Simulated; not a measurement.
The actinium ion Ac47+, 42 electrons, occupied as [Kr] 4d6. Method: scalar-relativistic Kohn-Sham, exchange-only LDA, spin-polarised, spherical densities, point nucleus; open shells are filled with parallel spins first (spin-orbit coupling, left out, can overturn this in heavy ions); computed with a radial shooting solver on a logarithmic mesh with Libxc functionals.

Normalised radial functions P(r) = r R(r), r in bohr:

r,4d down,5s up
0.0009349,0.0000,0.1805
0.001208,0.0001,0.2127
0.00156,0.0002,0.2483
0.002015,0.0004,0.2861
0.002582,0.0007,0.3231
0.003336,0.0014,0.3580
0.004309,0.0028,0.3842
0.005521,0.0053,0.3937
0.007132,0.0104,0.3767
0.009213,0.0201,0.3198
0.0119,0.0384,0.2111
0.01525,0.0707,0.0506
0.0197,0.1291,-0.1636
0.02545,0.2281,-0.3914
0.03261,0.3789,-0.5576
0.04212,0.6026,-0.5741
0.05441,0.8834,-0.3442
0.07029,1.1568,0.1262
0.09007,1.2824,0.6265
0.1164,1.0774,0.8200
0.1503,0.3929,0.3698
0.1926,-0.6334,-0.5252
0.2488,-1.6319,-1.1210
0.3214,-2.0049,-0.5628
0.4151,-1.5773,0.8482
0.532,-0.8192,1.7012
0.6872,-0.2502,1.3305
0.8877,-0.0402,0.5081
1.138,-0.0032,0.0960
1.469,-0.0001,0.0069

4d down: eigenvalue -2552.2 eV, 1 radial node at r = 0.166 bohr, <r> = 0.327 bohr, 90 % of the charge inside 0.476 bohr. 5s up (empty): eigenvalue -1797.9 eV, 4 radial nodes at r = 0.0163, 0.0662, 0.168, 0.358 bohr, <r> = 0.542 bohr, 90 % of the charge inside 0.752 bohr.

Time and hardware: the calculation behind this took 0.21 s of wall time on one thread (processor not recorded).
